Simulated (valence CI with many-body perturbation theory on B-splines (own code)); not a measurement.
**Cm⁹⁰⁺: what the settings do**

Calculated by relativistic CI+MBPT: four valence electrons over a frozen Dirac-Fock core [He], a basis of 6 s, 6 p, 5 d, 3 f, 1 g functions for each j, with the one-electron correlation potential Σ1 (screened to all orders), the two-electron term Σ2, the three-electron term Σ3, Breit, model QED; selected single and double excitations, second order for the rest, scaled by the run's own slope (own B-spline code, finite nucleus).

No measured spectrum was set against this ion. As an estimate, large intervals hold to a few tenths of a per cent, small ones and those within an open d or f shell to about a per cent.

The reference run has the lowest level (2s^2 2p1/2^2) J=0 and an ionisation energy of 34587.4 eV. Its largest variational space holds 7269 state functions.

Levels are named by their leading jj configuration (3d3/2^4 stands for four electrons in 3d with j = 3/2), which in mixed levels can hold well under half, so a name can repeat and another be missing. Letters in brackets count levels of one name in rising energy.

Reference levels: (2s^2 2p1/2 2p3/2) J=1 4934, (2s^2 2p1/2 2p3/2) J=2 4950, (2s 2p1/2^2 2p3/2) J=2 5410, (2s 2p1/2^2 2p3/2) J=1 5538, (2s^2 2p3/2^2) J=2 9943, (2s^2 2p3/2^2) J=0 10037, (2s 2p1/2 2p3/2^2) J=2 [a] 10312, (2s 2p1/2 2p3/2^2) J=3 10357, (2s 2p1/2 2p3/2^2) J=0 10465, (2s 2p1/2 2p3/2^2) J=1 [a] 10497, (2s 2p1/2 2p3/2^2) J=2 [b] 10500, (2s 2p1/2 2p3/2^2) J=1 [b] 10508 eV.

Question: Rank these changes by the mean size of the shift of these levels, smallest first.
A. scale of Σ1 1 → 0
B. correlating orbitals by l 3 3 3 2 1 → 4 4 3 0 0; Breit term on → off
C. correlating orbitals by l 3 3 3 2 1 → 4 4 0 0 0; box radius (bohr) 0.64141 → 2.71

Answer: C (2400 cm⁻¹), A (4000 cm⁻¹), B (680000 cm⁻¹).

Run times: 4 timed runs behind this needed 4.1 to 6.1 s of wall time each, on one thread of Arm Neoverse V1. The hosts were shared, so the times are rough.
